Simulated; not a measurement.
Program: an electronic-structure code. Geometries: PBE0-D4/def2-TZVP. ΔE: electronic, gas phase. CBS: MP2 limit from def2 TZ/QZ plus the TZ coupled-cluster correction, frozen cores. Functionals use def2-TZVPP. B3LYP here is the variant with VWN-RPA as its local correlation; programs differ in this. Elements past krypton have def2 core potentials. For Sn outer-core shells are correlated without core-valence functions, which leaves a few kJ/mol of doubt a bond. Each species was taken in one conformer, which may not be the lowest.

Reaction (redistribution): `C[O][Sn]([NH2])([F])[F]` + `CO[SiH2]C#N` → `C[O][SnH]([NH2])[F]` + `CO[SiH](F)C#N`

`C[O][Sn]([NH2])([F])[F]`:

Z-matrix (Å, degrees):
```
C
O 1 1.418
H 1 1.092 2 107.1
H 1 1.095 2 112.2 3 -119.0
H 1 1.095 2 111.6 3 118.6
Sn 2 1.925 1 121.0 3 172.2
F 6 1.903 2 110.8 1 68.2
N 6 1.984 2 112.2 1 -171.2
F 6 1.912 2 106.0 1 -43.3
H 8 1.012 6 113.3 2 71.5
H 8 1.013 6 112.2 2 -165.1
```

`CO[SiH2]C#N`:

Cartesian coordinates in Å:
```
C 0.540 1.445 -0.316
O 0.656 0.446 0.679
Si -0.365 -0.807 0.842
C -0.376 -1.797 -0.732
N -0.380 -2.382 -1.724
H -0.425 1.960 -0.251
H 1.336 2.172 -0.155
H 0.648 1.017 -1.317
H 0.137 -1.669 1.926
H -1.771 -0.385 1.048
```

`C[O][SnH]([NH2])[F]`:

Z-matrix (Å, degrees):
```
C
O 1 1.409
H 1 1.098 2 112.7
H 1 1.096 2 111.8 3 -122.0
H 1 1.093 2 108.1 3 119.0
Sn 2 1.951 1 121.0 3 49.8
F 6 1.921 2 106.9 1 58.4
N 6 2.005 2 113.2 1 -52.8
H 6 1.688 2 107.0 1 175.8
H 8 1.012 6 114.4 2 -29.3
H 8 1.013 6 111.9 2 94.6
```

`CO[SiH](F)C#N`:

```xyz
10

C     0.656   -1.423   -0.165
O     0.783   -0.244    0.614
Si   -0.258    0.973    0.735
F    -1.599    0.562    1.475
C    -0.790    1.474   -0.968
N    -1.078    1.772   -2.042
H     1.640   -1.887   -0.226
H     0.308   -1.192   -1.175
H    -0.040   -2.119    0.307
H     0.380    2.084    1.445
```

Problem. Is it downhill or uphill in electronic energy at CCSD(T)/CBS, and by how much? (Best estimate.)

Solution. The program gave: Downhill: ΔE = -95.6 kJ/mol.

Problem. What do these levels give: LDA (SPW92), revPBE-D4, B3LYP-D4, B2PLYP, B3LYP, r2SCANh, r2SCAN0, HF/def2-SVP, MP2/def2-SVP, CCSD/def2-SVP, CCSD/def2-TZVPP, CCSD(T)/def2-TZVPP? (An estimate is asked.)

Solution. The program gave: LDA (SPW92) -105.1, revPBE-D4 -85.3, B3LYP-D4 -95.8, B2PLYP -96.3, B3LYP -94.7, r2SCANh -97.9, r2SCAN0 -101.3, HF/def2-SVP -97.1, MP2/def2-SVP -85.7, CCSD/def2-SVP -87.8, CCSD/def2-TZVPP -102.0, CCSD(T)/def2-TZVPP -99.8 kJ/mol.

Largest T1 diagnostic among the species: 0.014.

Leaving LDA and LC-ωPBE aside and taking each functional with its dispersion term where it has one, the values, not all of them listed here, spread over 16.7 kJ/mol, from BHLYP-D4 to revPBE-D4. LDA lies −17.1 kJ/mol from PBE without D4. From PBE to PBE0 (25 % exact exchange), in def2-TZVPP and without D4, ΔE moves by −7.1 kJ/mol. At CCSD(T), def2-SVP lies +8.7 kJ/mol from the extrapolated value and def2-TZVPP −4.2 kJ/mol.

Wall-clock times of runs on species here (10 to 11 atoms): revPBE-D4/def2-TZVPP single point (4 runs), 1.1 to 3.1 s each on 2 to 4 threads; LC-wPBE/def2-TZVPP single point (4 runs), 1.5 to 4.6 s each on 2 to 4 threads; BHLYP-D4/def2-TZVPP single point (4 runs), 1.8 to 5.5 s each on 2 to 4 threads; B3LYP-D4/def2-TZVPP single point (4 runs), 2.6 to 8.5 s each on 2 to 4 threads; PBE0-D4/def2-TZVP relaxation (4 runs), 34 s to 2.1 min each on 2 to 4 threads, plus one NVIDIA H100 GPU for one of the runs; PBE0-D4/def2-TZVP vibrational analysis (4 runs), 95 s to 3.2 min each on 2 to 4 threads, plus one NVIDIA H100 GPU for one of the runs. They ran on various Arm Neoverse and Intel Xeon processors (where recorded). Some hosts and some GPUs were shared, so the times are rough. The program was a development build.
